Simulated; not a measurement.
Steps of a relaxation of CH8AsBrGaNSi (`C[As]([SiH3])[Ga]([NH2])[Br]`) with RKS PBE0-D4/def2-TZVP.

```sh
$ dft run in.yaml --threads 2 --pin off --events-out ev --progress --plain --max-ram 20480MiB --backend cuda --devices 0, --max-vram 18GiB
```

```yaml
crystal:
  periodic: [false, false, false]
  atoms:
    - {symbol: C, position_ang: [-0.459880, -0.042960, 2.251770]}
    - {symbol: As, position_ang: [1.038030, 0.351400, 0.995670]}
    - {symbol: Si, position_ang: [1.001260, -1.733830, -0.090920]}
    - {symbol: Ga, position_ang: [-0.410490, 1.138470, -0.799340]}
    - {symbol: N, position_ang: [0.125490, 1.953830, -2.359450]}
    - {symbol: Br, position_ang: [-2.699730, 0.761160, -0.878520]}
    - {symbol: H, position_ang: [-0.130290, -0.778780, 2.986720]}
    - {symbol: H, position_ang: [-1.342650, -0.438630, 1.742630]}
    - {symbol: H, position_ang: [-0.749210, 0.861950, 2.790320]}
    - {symbol: H, position_ang: [-0.359450, -2.223920, -0.375250]}
    - {symbol: H, position_ang: [1.729920, -1.647260, -1.364250]}
    - {symbol: H, position_ang: [1.656270, -2.731580, 0.765320]}
    - {symbol: H, position_ang: [1.071380, 2.263640, -2.546500]}
    - {symbol: H, position_ang: [-0.470650, 2.266520, -3.118200]}
basis:
  gaussian: {orbitals: def2-TZVP}
hamiltonian: {xc: pbe0, dispersion: d4}
relax: {f_tol: 0.005, max_steps: 150}
```

Positions (Å) and forces (eV/Å) along the path, 10 of 26 steps:

```xyz
14
step=1 energy=-193776.8536 eV
C    -0.460   -0.043    2.252   -0.222   -0.151    0.108
As    1.038    0.351    0.996   -0.490    0.286   -0.159
Si    1.001   -1.734   -0.091   -0.055   -0.026    0.030
Ga   -0.410    1.138   -0.799    0.211    0.289   -0.664
N     0.125    1.954   -2.359    0.201    0.096    0.028
Br   -2.700    0.761   -0.879    0.142   -0.001    0.147
H    -0.130   -0.779    2.987    0.116    0.008   -0.034
H    -1.343   -0.439    1.743    0.122    0.066   -0.011
H    -0.749    0.862    2.790    0.126    0.022   -0.121
H    -0.359   -2.224   -0.375   -0.286   -0.020   -0.025
H     1.730   -1.647   -1.364    0.203    0.077   -0.251
H     1.656   -2.732    0.765    0.187   -0.211    0.233
H     1.071    2.264   -2.546   -0.142   -0.178    0.278
H    -0.471    2.267   -3.118   -0.115   -0.256    0.440
14
step=3 energy=-193776.9263 eV
C    -0.481   -0.043    2.241    0.014   -0.096    0.064
As    0.959    0.370    0.937    0.021   -0.041   -0.008
Si    0.994   -1.754   -0.109    0.000    0.055    0.057
Ga   -0.436    1.134   -0.852   -0.007    0.025   -0.061
N     0.153    1.959   -2.347    0.147    0.225   -0.293
Br   -2.714    0.750   -0.803    0.013    0.049   -0.001
H    -0.061   -0.719    2.991   -0.071    0.075   -0.076
H    -1.354   -0.501    1.773    0.064    0.046    0.042
H    -0.773    0.888    2.729    0.001   -0.050   -0.027
H    -0.382   -2.247   -0.390    0.022   -0.033   -0.015
H     1.756   -1.647   -1.382   -0.002   -0.014    0.005
H     1.676   -2.722    0.792   -0.009   -0.003   -0.006
H     1.122    2.207   -2.511   -0.320   -0.084    0.112
H    -0.457    2.323   -3.068    0.127   -0.154    0.207
14
step=5 energy=-193776.9329 eV
C    -0.469   -0.053    2.234   -0.043   -0.033    0.015
As    0.970    0.373    0.935    0.043    0.014    0.016
Si    1.019   -1.747   -0.110   -0.055    0.025   -0.022
Ga   -0.446    1.153   -0.831    0.076    0.082   -0.200
N     0.121    1.975   -2.346   -0.180   -0.147    0.244
Br   -2.731    0.843   -0.748   -0.017    0.016    0.015
H    -0.060   -0.738    2.977    0.006   -0.009    0.004
H    -1.344   -0.499    1.761    0.020    0.011    0.013
H    -0.761    0.871    2.731    0.000   -0.003   -0.009
H    -0.345   -2.179   -0.525    0.036   -0.053    0.000
H     1.896   -1.680   -1.309   -0.004    0.006    0.015
H     1.569   -2.748    0.844   -0.008    0.020    0.008
H     1.084    2.194   -2.521    0.051    0.049   -0.091
H    -0.502    2.235   -3.092    0.075    0.023   -0.007
14
step=6 energy=-193776.9344 eV
C    -0.482   -0.066    2.235    0.148    0.055   -0.076
As    0.979    0.370    0.946   -0.180   -0.080   -0.021
Si    1.007   -1.746   -0.109    0.108    0.003    0.063
Ga   -0.417    1.156   -0.840   -0.072    0.014    0.082
N     0.122    1.973   -2.354    0.007    0.039   -0.094
Br   -2.714    0.890   -0.720    0.042    0.011    0.001
H    -0.068   -0.744    2.981   -0.003   -0.013    0.013
H    -1.346   -0.519    1.753   -0.016    0.003   -0.014
H    -0.780    0.860    2.723   -0.031    0.002    0.018
H    -0.338   -2.236   -0.520   -0.008    0.029    0.006
H     1.888   -1.671   -1.303   -0.006   -0.008   -0.016
H     1.583   -2.716    0.861   -0.011   -0.027   -0.011
H     1.078    2.195   -2.570    0.024   -0.010    0.016
H    -0.514    2.253   -3.083   -0.002   -0.018    0.032
14
step=8 energy=-193776.9392 eV
C    -0.481   -0.069    2.233    0.007    0.002    0.002
As    0.958    0.373    0.937   -0.008   -0.011   -0.007
Si    1.025   -1.745   -0.107    0.019   -0.001    0.009
Ga   -0.441    1.169   -0.838   -0.007    0.004    0.014
N     0.117    1.965   -2.359   -0.001   -0.005   -0.003
Br   -2.736    0.941   -0.707   -0.005    0.010    0.005
H    -0.064   -0.757    2.970    0.001   -0.002    0.000
H    -1.353   -0.516    1.759   -0.006    0.000   -0.007
H    -0.777    0.850    2.737   -0.002   -0.001   -0.003
H    -0.317   -2.227   -0.537    0.000   -0.002    0.000
H     1.919   -1.671   -1.292   -0.001    0.002    0.000
H     1.581   -2.723    0.867   -0.001    0.001    0.000
H     1.079    2.162   -2.572    0.003   -0.002   -0.003
H    -0.513    2.249   -3.090    0.001    0.004   -0.006
14
step=13 energy=-193776.9440 eV
C    -0.534   -0.123    2.222   -0.047    0.003    0.007
As    0.917    0.384    0.966    0.014   -0.020    0.018
Si    1.089   -1.710   -0.110    0.008    0.014   -0.021
Ga   -0.461    1.235   -0.796   -0.024    0.032   -0.109
N     0.109    1.850   -2.400   -0.049    0.004    0.015
Br   -2.757    1.342   -0.528    0.056    0.000   -0.005
H    -0.112   -0.800    2.965   -0.003    0.010   -0.010
H    -1.378   -0.598    1.723    0.028    0.011    0.019
H    -0.881    0.782    2.722    0.005   -0.016   -0.003
H    -0.225   -2.260   -0.543    0.002    0.006    0.000
H     1.972   -1.565   -1.297   -0.001   -0.006   -0.002
H     1.703   -2.672    0.844   -0.004    0.010    0.001
H     1.076    1.926   -2.665   -0.046   -0.013    0.016
H    -0.519    2.210   -3.103    0.058   -0.037    0.074
14
step=17 energy=-193776.9464 eV
C    -0.555   -0.142    2.235   -0.003    0.013   -0.003
As    0.906    0.398    1.003   -0.008   -0.012    0.001
Si    1.105   -1.660   -0.136    0.009    0.008   -0.005
Ga   -0.462    1.253   -0.766    0.010    0.004   -0.001
N     0.111    1.782   -2.395    0.006   -0.006    0.013
Br   -2.739    1.484   -0.464    0.005   -0.001    0.000
H    -0.127   -0.800    2.991    0.001   -0.001   -0.002
H    -1.374   -0.645    1.725    0.001    0.000    0.004
H    -0.936    0.756    2.720    0.001   -0.007   -0.002
H    -0.201   -2.202   -0.605    0.000    0.000    0.001
H     2.001   -1.471   -1.307   -0.001   -0.002    0.003
H     1.712   -2.654    0.791   -0.001    0.001    0.001
H     1.073    1.775   -2.688   -0.030   -0.005    0.005
H    -0.514    2.125   -3.104    0.010    0.009   -0.015
14
step=18 energy=-193776.9467 eV
C    -0.565   -0.151    2.237    0.004    0.011   -0.005
As    0.899    0.403    1.014   -0.007   -0.010    0.005
Si    1.115   -1.644   -0.142   -0.004    0.006   -0.006
Ga   -0.464    1.264   -0.755    0.002   -0.001    0.014
N     0.109    1.758   -2.394    0.038   -0.004   -0.011
Br   -2.732    1.552   -0.435    0.013   -0.001   -0.001
H    -0.134   -0.804    2.995    0.000   -0.001   -0.001
H    -1.375   -0.663    1.722   -0.002   -0.002    0.001
H    -0.957    0.743    2.720    0.002   -0.005   -0.004
H    -0.186   -2.186   -0.625    0.003   -0.001    0.001
H     2.017   -1.438   -1.306   -0.001   -0.001    0.004
H     1.720   -2.645    0.776    0.003    0.000    0.004
H     1.066    1.707   -2.702   -0.050   -0.002    0.021
H    -0.513    2.103   -3.105   -0.002    0.010   -0.021
14
step=21 energy=-193776.9472 eV
C    -0.582   -0.166    2.230    0.001    0.001    0.001
As    0.891    0.404    1.026   -0.005   -0.007    0.001
Si    1.135   -1.630   -0.144   -0.001    0.002   -0.004
Ga   -0.462    1.283   -0.740   -0.009    0.008   -0.013
N     0.096    1.723   -2.400   -0.005    0.005   -0.012
Br   -2.710    1.675   -0.380    0.014   -0.002   -0.002
H    -0.152   -0.814    2.994    0.000    0.001    0.000
H    -1.381   -0.688    1.708    0.002    0.001   -0.001
H    -0.990    0.724    2.708   -0.001    0.000    0.000
H    -0.154   -2.185   -0.644    0.004    0.004    0.003
H     2.045   -1.403   -1.297   -0.001   -0.001   -0.001
H     1.745   -2.631    0.771    0.002   -0.003    0.002
H     1.041    1.619   -2.727    0.004   -0.005    0.014
H    -0.521    2.089   -3.106   -0.004   -0.003    0.011
14
step=26 energy=-193776.9473 eV
C    -0.588   -0.171    2.228   -0.002    0.001    0.003
As    0.886    0.402    1.029    0.000    0.001   -0.002
Si    1.141   -1.627   -0.146    0.004   -0.002    0.002
Ga   -0.463    1.289   -0.736    0.001   -0.001    0.004
N     0.094    1.713   -2.401    0.004    0.000   -0.002
Br   -2.701    1.717   -0.366   -0.002    0.000    0.000
H    -0.158   -0.808    3.001   -0.001    0.000   -0.001
H    -1.379   -0.706    1.706    0.001    0.000    0.000
H    -1.009    0.720    2.694    0.000   -0.001   -0.001
H    -0.147   -2.192   -0.636   -0.002    0.001    0.000
H     2.040   -1.391   -1.306   -0.001    0.000    0.000
H     1.767   -2.625    0.763    0.000    0.001   -0.002
H     1.037    1.592   -2.727   -0.003    0.001   -0.001
H    -0.519    2.088   -3.104    0.001    0.000   -0.001
```

Run time 57 s (2 threads of an AMD EPYC 7R13 on a shared host and a share of an NVIDIA H100 80 GB); peak host memory 1.1 GiB.
